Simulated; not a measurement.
Species: Fr+. Configuration: [Hg] 6p5.75 6d0.25 (fractional occupations, a model configuration). All-electron calculation, scalar-relativistic Kohn-Sham, PBE, spin-polarised, spherical densities, point nucleus; open shells are filled with parallel spins first (spin-orbit coupling, left out, can overturn this in heavy ions). Program: a radial shooting solver on a logarithmic mesh with Libxc functionals.

Local quantities along the radius. ELF = 1/(1 + alpha^2) is the electron localisation function; alpha = (tau - tau_W)/tau_unif compares the Pauli kinetic energy density with that of the uniform gas (summed over spins); 4 pi r^2 rho is in e/bohr; -r V(r) is the screened charge that the Kohn-Sham potential of spin up presents (atomic units); r v_xc is r times the local exchange-correlation potential of spin up (hartree bohr). tau is taken from the large components.

r (bohr)	ELF	alpha	4 pi r^2 rho	-r V(r)	r v_xc
0.0009338	1.000	0.02102	15.21	86.50	-0.1536
0.001105	1.000	0.02237	19.12	86.40	-0.1647
0.001296	0.999	0.02396	23.66	86.28	-0.1774
0.001521	0.999	0.02595	29.10	86.14	-0.1923
0.001785	0.999	0.02847	35.54	85.98	-0.2094
0.002095	0.999	0.03168	43.06	85.79	-0.2288
0.002458	0.999	0.03585	51.68	85.57	-0.2505
0.002908	0.998	0.04166	61.85	85.30	-0.2755
0.003413	0.998	0.04914	72.40	85.00	-0.3014
0.004005	0.996	0.05943	83.47	84.65	-0.3288
0.0047	0.995	0.07392	94.54	84.25	-0.3574
0.005515	0.991	0.09488	104.9	83.78	-0.3864
0.006472	0.984	0.1261	113.7	83.25	-0.4149
0.007656	0.970	0.1770	120.4	82.60	-0.4433
0.008984	0.939	0.2540	123.4	81.90	-0.4675
0.01054	0.876	0.3767	123.0	81.09	-0.4881
0.01237	0.756	0.5684	119.4	80.17	-0.5046
0.01452	0.584	0.8445	114.3	79.13	-0.5176
0.01704	0.424	1.167	110.0	77.95	-0.5285
0.01999	0.341	1.391	109.4	76.61	-0.5434
0.02365	0.355	1.348	115.5	75.05	-0.5807
0.02776	0.458	1.089	128.2	73.40	-0.6481
0.03257	0.601	0.8145	145.1	71.56	-0.7315
0.03822	0.709	0.6408	160.6	69.52	-0.8089
0.04486	0.743	0.5879	168.0	67.26	-0.8665
0.05264	0.693	0.6664	163.4	64.78	-0.8971
0.06227	0.540	0.9229	148.7	61.93	-0.9012
0.07307	0.385	1.263	135.3	58.99	-0.8961
0.08575	0.359	1.337	133.1	55.86	-0.9307
0.1006	0.484	1.033	144.2	52.58	-1.044
0.1181	0.647	0.7380	157.6	49.12	-1.168
0.1386	0.710	0.6394	156.7	45.49	-1.236
0.1639	0.613	0.7953	134.1	41.55	-1.221
0.1924	0.385	1.263	106.4	37.70	-1.149
0.2258	0.299	1.530	93.80	33.81	-1.131
0.2649	0.466	1.070	101.1	30.04	-1.296
0.3109	0.668	0.7044	111.1	26.32	-1.451
0.3648	0.716	0.6299	104.2	22.78	-1.504
0.4316	0.608	0.8029	78.53	19.37	-1.426
0.5065	0.398	1.229	52.86	16.45	-1.282
0.5944	0.319	1.463	38.34	13.86	-1.197
0.6975	0.477	1.048	33.34	11.63	-1.264
0.8185	0.647	0.7391	29.75	9.639	-1.323
0.9605	0.637	0.7547	23.51	7.874	-1.290
1.127	0.494	1.012	16.34	6.360	-1.190
1.333	0.362	1.328	10.82	5.062	-1.086
1.565	0.400	1.224	7.948	4.113	-1.059
1.836	0.578	0.8548	6.224	3.395	-1.075
2.155	0.714	0.6329	4.647	2.833	-1.058
2.529	0.723	0.6193	3.038	2.391	-0.9777
2.968	0.598	0.8200	1.674	2.039	-0.8378
3.51	0.313	1.480	0.7402	1.764	-0.6753
4.119	0.084	3.301	0.2920	1.605	-0.5660
4.834	0.017	7.611	0.1070	1.506	-0.4877
5.673	0.006	13.12	0.04136	1.423	-0.4146
6.657	0.003	17.64	0.01769	1.361	-0.3573
7.813	0.002	25.19	0.007391	1.317	-0.3154
9.242	0.000	45.18	0.002434	1.254	-0.2541
10.85	0.000	98.56	0.0006342	1.179	-0.1792
12.73	0.000	272.1	0.0001175	1.109	-0.1095

On this mesh the ELF has minima near r = 0.020, 0.086, 0.23, 0.59, 1.3 bohr, which separate the shells, and maxima near 0.045 (0.74), 0.14 (0.71), 0.36 (0.72), 0.82 (0.65), 2.5 (0.72).

The calculation behind this took 0.49 s (wall time) on one thread of Arm Neoverse N1. The host was shared with other jobs.
